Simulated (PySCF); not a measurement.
Si(H)2(OH)(PH2) (H5OPSi), SMILES O[SiH2]P. Atoms are numbered in the order given.

```xyz
8

Si    -0.8071    -0.0213    -0.1571
O     -0.9734     1.5698     0.2689
P      1.2676    -0.8902     0.0360
H     -1.7103    -0.7519     0.7543
H     -1.2134    -0.2501    -1.5669
H     -0.4169     2.2110    -0.1846
H      1.5448    -0.2367     1.2631
H      1.8702     0.1201    -0.7577
```

The structure is a stationary point at TPSSh-D3(BJ)/def2-TZVP. Other conformers were not sampled.

All values below come from CAM-B3LYP/def2-TZVPD (PySCF).

ESP charges are fitted to the potential on shells at 1.4 to 2.0 van der Waals radii. Atomic charges (e):

```json
[
 {"atom": "Si1", "IAO": "0.88", "meta-Löwdin": "0.78", "ESP fit": "0.48"},
 {"atom": "O2", "IAO": "-0.81", "meta-Löwdin": "-0.75", "ESP fit": "(withheld)"},
 {"atom": "P3", "IAO": "-0.11", "meta-Löwdin": "-0.15", "ESP fit": "(withheld)"},
 {"atom": "H4", "IAO": "-0.14", "meta-Löwdin": "-0.11", "ESP fit": "(withheld)"},
 {"atom": "H5", "IAO": "-0.16", "meta-Löwdin": "-0.13", "ESP fit": "(withheld)"},
 {"atom": "H6", "IAO": "0.37", "meta-Löwdin": "0.35", "ESP fit": "0.40"},
 {"atom": "H7", "IAO": "-0.01", "meta-Löwdin": "0.01", "ESP fit": "0.09"},
 {"atom": "H8", "IAO": "-0.02", "meta-Löwdin": "0.00", "ESP fit": "0.08"}
]
```

### Question
What belongs in the gaps? (An estimate is asked for; the answer gives what the named calculation found.)

### Answer

- O2, ESP fit: -0.63
- P3, ESP fit: -0.29
- H4, ESP fit: -0.04
- H5, ESP fit: -0.09
